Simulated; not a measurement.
A structure relaxed at r2SCAN-D4/def2-SVPD, charge -2, singlet:

```xyz
15

B    -0.4890    0.0626   -0.2392
B     0.7702    1.1446    0.2842
B     1.1431   -0.1598   -0.8070
B     1.7103   -0.2134    0.8383
B     0.0787    0.0066    1.4063
B     0.4519   -1.2964    0.3146
C    -1.9353    0.2407   -0.9489
H    -2.4915   -0.7157   -1.0217
H    -1.8534    0.6354   -1.9821
H    -2.5925    0.9439   -0.3974
H     0.9246    2.3635    0.2668
H     1.6620   -0.2408   -1.9178
H     2.8050   -0.3498    1.3750
H    -0.4611    0.0913    2.5068
H     0.2769   -2.5125    0.3221
```

Question: Give its formula, name or SMILES.

Answer: [closo-1-(Me)B6H5]2- (CH₈B₆²⁻).

Question: Summarise the bond lengths by kind (pairs closer than 1.2 times the sum of covalent radii, bridged metal pairs left out).

Answer: 12 × B–B 1.74 Å; 1 × B–C 1.62 Å; 5 × B–H 1.23 Å; 3 × C–H 1.11 Å.

A multiply charged anion in the gas phase is held together partly by the finite basis. The highest occupied level of the charge -2 singlet lies above zero (up to 3.92 eV). The electron is either unbound and held by the finite basis, or the level is raised by self-interaction error.

The r2SCAN-D4/def2-SVPD relaxation behind this (15 atoms in its input) took 27 s of wall time on 4 threads of Intel Xeon at 2.5 GHz. The command was `dft run in.yaml --threads 4 --pin off --events-out ev --progress --plain --max-ram 4787MiB`. The host was shared, and the program was a development build.
